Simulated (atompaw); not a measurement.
neptunium PAW (atompaw): all-electron and pseudo phase curves

- Element: neptunium
- Generator: atompaw 4.2.0.5
- Type: PAW
- Functional: PBE
- Relativity: scalar-relativistic
- Frozen core: [Xe] 4f14 5d10
- Valence charge: 15
- Reference configuration: 5f3.5 6s2 6p6 6d1.5 7s2 7p0
- Partial waves: 6s (bound): rc 2.30 bohr; 7s (bound): rc 3.00 bohr; 6p (bound): rc 2.85 bohr; 7p (bound, empty): rc 3.00 bohr; 6d (bound): rc 2.50 bohr; 6d channel at 0.35 Ry: rc 3.00 bohr; 5f (bound): rc 3.00 bohr; 5f channel at -0.05 Ry: rc 3.00 bohr
- Local potential: bessel scheme, radius 2.30 bohr
- Core correction: smooth core density matched at 1.75 bohr
- Augmentation charge: besselshape compensation charge, radius 2.90 bohr; PAW radius 3.00 bohr; waves and projectors: custom rrkj vanderbiltortho

The phase is arctan(r·u′/u) with u = r·R(r), unwrapped; energies in Ry, scanned from -6 to 5 Ry. A pole is an energy at which the radial function vanishes at the test radius. The pseudo phase is shifted by a multiple of π to meet the all-electron one at the reference energy, and phase errors are pseudo minus all-electron; the curves can meet again beyond the range given. Levels narrower than the energy grid can be missing from the lists of poles.

| channel | radius (bohr) | reference energy (Ry) | poles, all-electron | poles, pseudo | unbroken range about the reference energy with phases within 0.05 rad | phase error 1 Ry above the reference energy (rad) |
| --- | --- | --- | --- | --- | --- | --- |
| s | 3.02 | -0.33 | -3.73, 2.28 | -3.73, 1.93 | below 2.3 | -0.017 |
| p | 3.02 | -0.09 | -1.64, 4.06 | -1.64, 1.79 | below 0.5 | -0.570 |
| d | 3.02 | -0.20 | 0.75 | 0.75 | below 2.9 | -0.000 |
| f | 3.02 | -0.43 | -0.34, 3.78 | -0.34, 4.04 | below 4.8 | -0.000 |

Phases in the d channel:

```
E (Ry)  all-electron  pseudo
 -6.00         1.432   1.431
 -5.52         1.425   1.425
 -5.04         1.418   1.418
 -4.56         1.409   1.409
 -4.08         1.399   1.399
 -3.60         1.386   1.386
 -3.12         1.369   1.369
 -2.64         1.348   1.348
 -2.16         1.317   1.317
 -1.68         1.268   1.268
 -1.20         1.175   1.175
 -0.72         0.911   0.911
 -0.24        -0.467  -0.467
  0.24        -1.367  -1.367
  0.72        -1.563  -1.563
  1.20        -1.660  -1.660
  1.68        -1.741  -1.741
  2.16        -1.841  -1.845
  2.64        -2.026  -2.044
  3.12        -2.579  -2.703
  3.60        -3.840  -3.995
  4.08        -4.338  -4.405
  4.56        -4.503  -4.548
```

Cost: the atompaw run behind this took 26 s of wall time on one thread (processor not recorded).
